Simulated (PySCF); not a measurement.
PySCF 2.14 output of an unrestricted r2SCANh calculation on a single atom or ion in aug-cc-pwCVTZ-DK3 (11s10p8d5f1g, 125 functions), with scalar relativity by spin-free X2C-1e:

```
SCF conv_tol = 1e-09
number electrons alpha = 43  beta = 42
    M. Bursch, H. Neugebauer, S. Ehlert, and S. Grimme.,  J. Chem. Phys. 156, 134105 (2022)
cycle= 1 E= -22870.5327706293  delta_E= -0.0149  |g|= 0.15  |ddm|= 1.05
cycle= 2 E= -22870.533628118  delta_E= -0.000857  |g|= 0.0815  |ddm|= 0.308
cycle= 3 E= -22870.5339234117  delta_E= -0.000295  |g|= 0.00835  |ddm|= 0.0958
cycle= 4 E= -22870.5339353707  delta_E= -1.2e-05  |g|= 0.00137  |ddm|= 0.0125
cycle= 5 E= -22870.5339370711  delta_E= -1.7e-06  |g|= 0.000233  |ddm|= 0.00964
cycle= 6 E= -22870.5339371296  delta_E= -5.85e-08  |g|= 3.29e-05  |ddm|= 0.00198
cycle= 7 E= -22870.5339371301  delta_E= -4.4e-10  |g|= 1.65e-06  |ddm|= 9.36e-05
converged SCF energy = -22870.5339371301  <S^2> = 0.75972215  2S+1 = 2.0096986
```

The run itself started from symmetry-adapted Hartree-Fock orbitals and held the occupation by maximum overlap, on a logarithmic radial grid, so the iterations belong to that start.

Task: Which element, charge and spin multiplicity is this?

Result: At (astatine, neutral), multiplicity 2; the state was [Xe] 4f14 5d10 6s1 6p6, 2S determinant (an excited configuration).

Spin-orbit coupling, which splits the p, d and f shells strongly at this Z, is absent.
